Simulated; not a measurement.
Reactions of C2H6BNOS (`CSC(=N)BO`).

Isolated molecules relaxed with PBE0-D4/def2-TZVP; ΔE leaves out vibrations. CBS: MP2 limit from def2 TZ/QZ plus the TZ coupled-cluster correction, frozen cores. This one scheme is used for every species. Functionals use def2-TZVPP. One conformer a species, not always the lowest.

```csv
reaction,B2PLYP (kcal/mol)
`CSC(=N)BO` + `CC(=N)S` → `CC(=N)SBO` + `CSC=N`,-13.1
`CSC(=N)BO` + HCl → `OBCl` + `CSC=N`,-21.4
`CSC(=N)BO` + `NN` → `NBO` + `CSC(=N)N`,-63.1
`CSC(=N)BO` + `CON` → `COBO` + `CSC(=N)N`,-77.8
`CSC(=N)BO` + `CS[SiH3]` → `OBCS[SiH3]` + `CSC=N`,1.5
```

(1) Give the CCSD(T)/CBS values in the same order. (Estimate.)

Largest T1 diagnostic: 0.015, for `CSC(=N)BO`.

## Answers

(1) The calculation gave: -12.7, -19.8, -61.6, -76.7, 1.7 kcal/mol.

Wall-clock times of runs on species here: PBE0-D4/def2-TZVP vibrational analysis (11 runs), 1.5 s to 5.4 min each. They ran on 2 to 4 threads of various AMD EPYC, Arm Neoverse and Intel Xeon processors (where recorded). Some shared hosts; development build.
